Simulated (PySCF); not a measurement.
This PySCF input asks for the NMR shieldings of 2-bromobenzonitrile, C$_{7}$H$_{4}$BrN; the geometry comes from GFN2-xTB.

```python
import basis_set_exchange as bse
import numpy as np
from pyscf import gto, dft
from pyscf.prop import nmr

atoms = """
N     3.561210   -0.109509   -0.469411
C     2.426202   -0.072897   -0.319546
C     1.023156   -0.050138   -0.138993
C     0.293593   -1.230804   -0.290833
C    -1.076766   -1.226683   -0.118983
C    -1.732717   -0.048083    0.204900
C    -1.022859    1.130457    0.358849
C     0.350834    1.129909    0.187511
Br    1.320980    2.754474    0.400281
H     0.818587   -2.139868   -0.543788
H    -1.634841   -2.142460   -0.237905
H    -2.803357   -0.043683    0.339710
H    -1.528408    2.049770    0.610481
"""
names = dict.fromkeys(["N", "C", "Br", "H"], "pcSseg-1")
basis = {el: gto.basis.parse(bse.get_basis(n, elements=[el], fmt="nwchem")) for el, n in names.items()}
mol = gto.M(atom=atoms, basis=basis, charge=0, verbose=0)
mf = dft.RKS(mol, xc="PBE0")
mf.grids.level = 2
mf.grids.alignment = dft.numint.BLKSIZE   # the property module wants whole blocks of grid points
mf.conv_tol = 1e-9
mf.kernel()

calc = nmr.RKS(mf)   # GIAO
C = mf.mo_coeff
Co = C[:, mf.mo_occ > 0]
resp = mf.gen_response(singlet=True, hermi=2)
def vind(x):   # induced exchange potential for any number of trial vectors
    d = np.einsum("pi,xij,qj->xpq", C, 2 * x.reshape(-1, C.shape[1], Co.shape[1]), Co, optimize=True)
    return np.einsum("xpq,pi,qj->xij", resp(d - d.transpose(0, 2, 1)), C, Co, optimize=True).ravel()
mo1, _ = nmr.rhf.solve_mo1(calc, with_cphf=vind)
sigma = calc.kernel(mo1)
for i, s in enumerate(sigma):   # ppm
    w = np.linalg.eigvalsh((s + s.T) / 2)
    print("%2d %-2s iso %8.1f  s11 %8.1f  s22 %8.1f  s33 %8.1f" % (i, mol.atom_pure_symbol(i), w.mean(), *w))
```

Question: Give the expected output.

Answer: 
```
 0 N  iso    -58.8  s11   -211.5  s22   -189.5  s33    224.6
 1 C  iso     64.9  s11    -57.6  s22    -40.4  s33    292.7
 2 C  iso     65.7  s11    -33.2  s22     76.0  s33    154.3
 3 C  iso     45.2  s11    -62.7  s22     29.1  s33    169.1
 4 C  iso     54.2  s11    -54.0  s22     35.2  s33    181.4
 5 C  iso     48.9  s11    -59.3  s22     31.6  s33    174.4
 6 C  iso     47.5  s11    -54.6  s22     40.7  s33    156.3
 7 C  iso     35.7  s11    -55.0  s22     36.6  s33    125.5
 8 Br iso   1933.0  s11   1440.5  s22   1537.9  s33   2820.6
 9 H  iso     23.7  s11     20.0  s22     23.2  s33     28.0
10 H  iso     24.1  s11     20.8  s22     24.9  s33     26.6
11 H  iso     24.0  s11     20.6  s22     24.6  s33     26.8
12 H  iso     23.8  s11     18.6  s22     22.7  s33     30.0
```

These numbers come from an equivalent density-fitted implementation of the same equations, which agrees with the script to about 0.01 ppm for H and up to a few tenths of a ppm for heavy atoms, so last digits may differ.

Relativistic effects, spin–orbit coupling among them, are left out; they matter for Br and for the light atoms bonded to it.

Size and cost of the density-fitted run: 197 basis functions, 25 s wall time on 1 thread of an Arm Neoverse V2, shared host; peak memory 0.93 GiB.
